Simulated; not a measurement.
Born–Oppenheimer molecular dynamics of CH3AlClFO2 (9 atoms, charge 0, multiplicity 1). It starts from a relaxed structure.

Method: RKS r2SCANh-D4/STO-3G.

| Property | Result |
| --- | --- |
| ensemble | NVT, Langevin thermostat |
| time step | 0.5 fs |
| steps asked | 197 |
| set temperature | 500 K |
| friction | 0.005 /fs |
| masses | H 2.014 u |
| seed | 94271 |

Frames 2.5 fs apart, positions in Å, forces in eV/Å.

Velocities at 60.0 fs (Å/ps):

```
O 4.73 -3.75 -2.71
C -1.52 0.56 -0.20
F -0.74 -2.04 -1.82
Cl -0.11 -0.12 -0.28
O -2.01 3.57 8.82
Al 0.43 2.74 -4.81
H 3.57 -2.70 5.05
H -15.35 -11.42 -3.31
H -7.43 17.66 -9.42
```

```xyz
9
Properties=species:S:1:pos:R:3:forces:R:3 time_fs=60.0 energy_less_start_eV=0.383 T=223
O 1.658 -0.911 0.722 0.80 -0.06 0.58
C 0.580 -0.592 -0.079 -1.93 -2.03 1.59
F -0.732 -0.450 0.827 0.31 1.16 -0.91
Cl 0.216 -2.287 -0.802 -0.54 -1.07 -0.88
O 0.496 0.474 -0.791 -0.01 2.04 -1.71
Al -1.197 1.007 -0.331 1.92 -1.06 1.51
H 2.143 -0.034 0.720 0.80 0.89 0.41
H -0.927 2.290 0.333 -0.28 0.51 0.30
H -2.348 0.526 -1.038 -1.07 -0.37 -0.89
9
Properties=species:S:1:pos:R:3:forces:R:3 time_fs=62.5 energy_less_start_eV=0.323 T=310
O 1.672 -0.921 0.716 0.73 0.40 0.43
C 0.575 -0.598 -0.074 -1.58 -1.61 1.58
F -0.734 -0.453 0.821 0.21 1.07 -0.82
Cl 0.216 -2.288 -0.803 -0.53 -1.02 -0.90
O 0.490 0.487 -0.771 0.34 1.63 -1.70
Al -1.195 1.012 -0.343 0.93 -1.57 1.05
H 2.156 -0.031 0.735 0.42 0.42 0.33
H -0.971 2.276 0.335 -0.15 0.90 0.52
H -2.381 0.565 -1.074 -0.38 -0.20 -0.50
9
Properties=species:S:1:pos:R:3:forces:R:3 time_fs=65.0 energy_less_start_eV=0.256 T=381
O 1.687 -0.931 0.709 0.90 1.21 0.41
C 0.563 -0.612 -0.060 -0.96 -0.23 0.95
F -0.735 -0.450 0.816 0.09 0.82 -0.59
Cl 0.214 -2.294 -0.805 -0.53 -0.95 -0.84
O 0.486 0.506 -0.755 0.72 0.40 -1.18
Al -1.188 1.014 -0.351 -0.58 -1.30 0.49
H 2.182 -0.021 0.759 -0.35 -0.56 0.12
H -1.015 2.290 0.355 -0.15 0.50 0.34
H -2.433 0.593 -1.131 0.86 0.11 0.28
9
Properties=species:S:1:pos:R:3:forces:R:3 time_fs=67.5 energy_less_start_eV=0.312 T=357
O 1.705 -0.939 0.702 0.26 0.81 0.34
C 0.545 -0.630 -0.043 0.00 1.33 0.18
F -0.736 -0.444 0.811 -0.07 0.49 -0.27
Cl 0.211 -2.301 -0.808 -0.52 -0.84 -0.74
O 0.486 0.526 -0.745 0.93 -0.99 -0.51
Al -1.182 1.014 -0.358 -1.54 -0.35 0.32
H 2.193 -0.031 0.790 -0.51 -0.36 -0.07
H -1.054 2.321 0.382 -0.18 -0.32 -0.07
H -2.469 0.621 -1.186 1.63 0.22 0.82
9
Properties=species:S:1:pos:R:3:forces:R:3 time_fs=70.0 energy_less_start_eV=0.401 T=272
O 1.726 -0.942 0.696 -0.96 -0.28 0.04
C 0.526 -0.641 -0.027 1.25 2.18 -0.39
F -0.735 -0.435 0.804 -0.31 0.21 0.08
Cl 0.209 -2.310 -0.812 -0.50 -0.63 -0.59
O 0.493 0.545 -0.738 0.86 -1.92 -0.02
Al -1.179 1.010 -0.366 -1.63 0.76 0.53
H 2.189 -0.049 0.818 -0.15 0.64 -0.07
H -1.093 2.348 0.404 -0.16 -1.01 -0.42
H -2.462 0.659 -1.215 1.60 0.05 0.84
9
Properties=species:S:1:pos:R:3:forces:R:3 time_fs=72.5 energy_less_start_eV=0.415 T=249
O 1.743 -0.945 0.691 -1.62 -0.56 -0.16
C 0.512 -0.642 -0.016 2.21 2.30 -0.72
F -0.735 -0.426 0.798 -0.51 0.02 0.33
Cl 0.206 -2.320 -0.816 -0.47 -0.35 -0.42
O 0.501 0.555 -0.734 0.62 -2.24 0.21
Al -1.182 1.007 -0.376 -0.84 1.41 1.08
H 2.185 -0.051 0.847 -0.10 0.89 -0.08
H -1.139 2.341 0.424 -0.06 -1.17 -0.52
H -2.412 0.700 -1.219 0.78 -0.30 0.28
9
Properties=species:S:1:pos:R:3:forces:R:3 time_fs=75.0 energy_less_start_eV=0.386 T=278
O 1.755 -0.950 0.688 -1.45 0.50 -0.07
C 0.511 -0.633 -0.011 2.54 1.78 -0.89
F -0.736 -0.417 0.791 -0.60 -0.08 0.44
Cl 0.203 -2.330 -0.821 -0.40 0.00 -0.23
O 0.513 0.558 -0.731 0.31 -2.06 0.26
Al -1.185 1.006 -0.381 0.43 1.35 1.59
H 2.181 -0.029 0.870 -0.47 -0.09 -0.22
H -1.188 2.299 0.432 0.06 -0.71 -0.26
H -2.346 0.731 -1.217 -0.43 -0.67 -0.61
9
Properties=species:S:1:pos:R:3:forces:R:3 time_fs=77.5 energy_less_start_eV=0.354 T=281
O 1.759 -0.953 0.684 -1.35 1.22 0.04
C 0.519 -0.611 -0.010 2.33 0.46 -0.78
F -0.739 -0.410 0.786 -0.53 -0.09 0.41
Cl 0.200 -2.340 -0.827 -0.34 0.37 -0.07
O 0.528 0.552 -0.727 -0.02 -1.23 0.03
Al -1.189 1.006 -0.384 1.23 0.64 1.53
H 2.162 -0.012 0.881 -0.41 -0.60 -0.21
H -1.235 2.244 0.434 0.15 0.08 0.22
H -2.296 0.742 -1.242 -1.05 -0.84 -1.16
9
Properties=species:S:1:pos:R:3:forces:R:3 time_fs=80.0 energy_less_start_eV=0.287 T=331
O 1.756 -0.952 0.679 -1.21 1.18 0.15
C 0.541 -0.587 -0.011 1.37 -1.12 -0.51
F -0.742 -0.403 0.781 -0.27 -0.06 0.25
Cl 0.198 -2.349 -0.831 -0.25 0.69 0.04
O 0.543 0.542 -0.723 -0.22 0.00 -0.44
Al -1.190 1.009 -0.383 1.00 -0.35 0.76
H 2.133 -0.011 0.883 0.04 -0.38 0.00
H -1.278 2.201 0.446 0.17 0.74 0.62
H -2.272 0.729 -1.296 -0.62 -0.69 -0.87
9
Properties=species:S:1:pos:R:3:forces:R:3 time_fs=82.5 energy_less_start_eV=0.272 T=340
O 1.747 -0.949 0.677 -0.90 0.53 0.30
C 0.572 -0.570 -0.015 -0.12 -2.46 -0.25
F -0.748 -0.394 0.775 0.08 -0.10 0.08
Cl 0.195 -2.355 -0.835 -0.16 0.90 0.12
O 0.557 0.531 -0.721 -0.26 1.28 -1.01
Al -1.188 1.011 -0.383 0.16 -0.92 -0.10
H 2.107 -0.021 0.881 0.64 0.32 0.32
H -1.314 2.176 0.479 0.19 0.76 0.54
H -2.266 0.702 -1.373 0.36 -0.31 0.00
9
Properties=species:S:1:pos:R:3:forces:R:3 time_fs=85.0 energy_less_start_eV=0.331 T=304
O 1.736 -0.948 0.677 -0.30 -0.08 0.59
C 0.600 -0.567 -0.022 -1.63 -2.75 -0.37
F -0.756 -0.387 0.770 0.45 -0.18 -0.10
Cl 0.192 -2.358 -0.841 -0.07 1.00 0.17
O 0.570 0.525 -0.722 -0.25 1.80 -1.20
Al -1.187 1.008 -0.384 -0.40 -0.71 -0.27
H 2.096 -0.032 0.879 0.98 0.78 0.53
H -1.346 2.177 0.527 0.25 0.11 -0.06
H -2.247 0.665 -1.451 0.98 0.03 0.71
9
Properties=species:S:1:pos:R:3:forces:R:3 time_fs=87.5 energy_less_start_eV=0.345 T=290
O 1.726 -0.948 0.680 0.87 0.49 1.23
C 0.617 -0.577 -0.028 -2.60 -1.67 -0.91
F -0.766 -0.381 0.767 0.73 -0.30 -0.27
Cl 0.191 -2.360 -0.849 -0.01 1.00 0.22
O 0.584 0.526 -0.727 -0.34 1.31 -0.80
Al -1.187 1.003 -0.390 -0.33 -0.32 0.08
H 2.118 -0.023 0.886 0.40 -0.21 0.23
H -1.375 2.178 0.571 0.31 -0.50 -0.67
H -2.195 0.627 -1.506 0.97 0.19 0.89
```

Of the whole run (98 fs, mean temperature of the second half 296 K): The mean temperature of the second half is 41 % below the set value. A run of 0.099 ps of so small a system gives no equilibrium averages. Limits of this set-up: minimal basis.

Run time: 22 min on 1 CPU thread of a shared host.
